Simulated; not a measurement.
Values are calculated unless marked as measured or tabulated.
All-electron atom: the palladium ion Pd+ in [Ar] 3d10 4s2 4p5.5 4d9 5p0.5 (fractional occupations, a model configuration).

Code: a radial shooting solver on a logarithmic mesh with Libxc functionals. Model: Dirac Kohn-Sham, exchange-only B88, spin-unpolarised, spherical densities, finite nucleus; open shells are shared between the two j in proportion to 2j + 1; Fermi nuclear charge, rms radius 4.5318 fm.

Energy parts (eV):
| part | energy |
|---|---|
| total | -137247.428 |
| kinetic | 143411.001 |
| electron-nucleus | -332127.651 |
| Hartree | 55331.557 |
| exchange | -3862.336 |

Orbitals (lengths in bohr, moments of r in powers of bohr; r(90%) holds 90 % of the orbital's charge):
orbital      occ.  eigenvalue (eV)      <r>     <r^2>  r(90%)      <r^4>
1s1/2           2        -24171.02  0.03185  0.001371  0.0571  4.882e-06
2s1/2           2        -3540.623   0.1380   0.02250   0.214  0.0008734
2p1/2           2        -3285.692   0.1171   0.01685   0.192  0.0005708
2p3/2           4        -3126.187   0.1221   0.01818   0.198  0.0006540
3s1/2           2        -650.0023   0.3791    0.1646   0.559    0.04166
3p1/2           2        -549.3482   0.3712    0.1603   0.560    0.04157
3p3/2           4        -521.5501   0.3821    0.1696   0.575    0.04638
3d3/2           4        -343.1661   0.3556    0.1510   0.564    0.04302
3d5/2           6        -337.6224   0.3591    0.1538   0.569    0.04454
4s1/2           2         -99.1397   0.9420     1.006    1.37      1.527
4p1/2     1.83333         -67.8981    1.013     1.177    1.50      2.195
4p3/2     3.66667         -63.3669    1.044     1.251    1.55      2.484
4d3/2         3.6         -16.6877    1.409     2.413    2.26      11.93
4d5/2         5.4         -16.1802    1.429     2.485    2.29      12.72
5s1/2           0         -11.6662    2.842     9.204    4.22      135.0
5p1/2    0.166667          -6.8664    3.657     15.40    5.53      393.9
5p3/2    0.333333          -6.6066    3.774     16.38    5.70      443.8

The highest occupied level is 5p3/2 at -6.607 eV. The configuration is held as typed, so some empty levels lie below it. The electron density at the nucleus is 1.328e+05 e/bohr^3. The density falls to 0.001 e/bohr^3 at r = 3.99 bohr. Summed over all electrons, <r^2> = 41.90 bohr^2, which gives a Langevin (diamagnetic) susceptibility term of -33.2 x 10^-6 cm^3/mol.

The calculation behind this took 0.18 s of wall time on one thread (processor not recorded).
